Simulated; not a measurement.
**Cost against result**

Saddle point of CH$_{8}$AsBO$_{2}$, singlet (CH₅BO₂ ([CH3][B]([OH])[OH]) + AsH₃ → BAsH₄O₂ ([OH][B]([OH])[AsH2]) + CH₄; bonds formed: B1–As6, C2–H5; bonds broken: B1–C2, H5–As6), PBE0-D4/def2-TZVP structure:

```csv
atom,x (Å),y (Å),z (Å)
B1,-0.4285,-0.0964,-0.4170
C2,0.0810,-0.8374,1.1216
O3,-0.0849,-0.9133,-1.5067
O4,-1.7316,0.3563,-0.1652
H5,0.5422,0.2963,0.3836
As6,0.8836,1.7335,-0.8608
H7,-0.0349,-0.2616,2.0397
H8,-0.7413,-1.5571,1.0693
H9,1.0327,-1.3652,1.0939
H10,-0.6645,-1.6767,-1.5701
H11,-2.1155,0.7692,-0.9420
H12,2.2846,1.1492,-0.7518
H13,0.9770,2.4034,0.5053
```

Barriers are electronic and count from the start structure reached by relaxing down the imaginary mode.

Program: an electronic-structure code. Basis: as named in each row. Cores are frozen in the correlated methods. Filled d shells of the heavier atoms are correlated. The def2 sets are not built for correlating such inner shells, so the correlated values are less sure here. B3LYP uses VWN-RPA correlation. Extrapolation: Hartree–Fock as exp(−7.88 √X), correlation as X^−2.97.

Times are rough, for one single point on 8 threads of a shared host (Arm Neoverse V1).

The estimate by CCSD(T) at an estimated basis limit (MP2 extrapolated from triple and quadruple zeta, plus CCSD(T) − MP2 in triple zeta) is 2.402 eV.

```tsv
method	basis	time (s)	barrier (eV)	method less estimate
HF	STO-3G	under 1	4.718	2.316
PBE-D4	STO-3G	under 1	3.455	1.052
SPW92	def2-SVP	under 1	1.578	-0.824
B3LYP-D4	6-31G	under 1	2.408	0.006
PBE-D4	def2-SVP	under 1	1.917	-0.485
PBE0-D4	def2-SVP	under 1	2.130	-0.272
SPW92	def2-TZVPP	1	1.660	-0.742
PBE-D4	def2-TZVPP	2	1.969	-0.433
BLYP-D4	def2-TZVPP	2	2.247	-0.155
B3LYP-D4	def2-TZVPP	2	2.393	-0.009
BHLYP-D4	def2-TZVPP	2	2.650	0.248
PBE0-D4	def2-TZVPP	3	2.163	-0.239
CAM-B3LYP-D4	def2-TZVPP	3	2.522	0.120
wB97M-V	def2-SVP	3	2.382	-0.020
r2SCAN-D4	def2-TZVPP	4	2.139	-0.263
r2SCAN0-D4	def2-TZVPP	4	2.272	-0.130
B2PLYP	def2-TZVPP	5	2.459	0.057
PBE-QIDH	def2-TZVPP	5	2.306	-0.096
wB97X-V	def2-TZVPP	6	2.469	0.067
RPA on PBE	def2-TZVPP	6	2.431	0.029
B97M-V	def2-TZVPP	7	2.383	-0.019
wB97M-V	def2-TZVPP	7	2.435	0.033
CCSD(T)	def2-SVP	11	2.604	0.202
MP2	def2-QZVPP	23	2.254	-0.149
CCSD(T)	def2-TZVPP	300	2.425	0.023
```

All methods are single points on the PBE0-D4 structures.

T1 diagnostic: at most 0.012.

Labels in which every atom is bracketed show which atoms are joined, not bond orders.
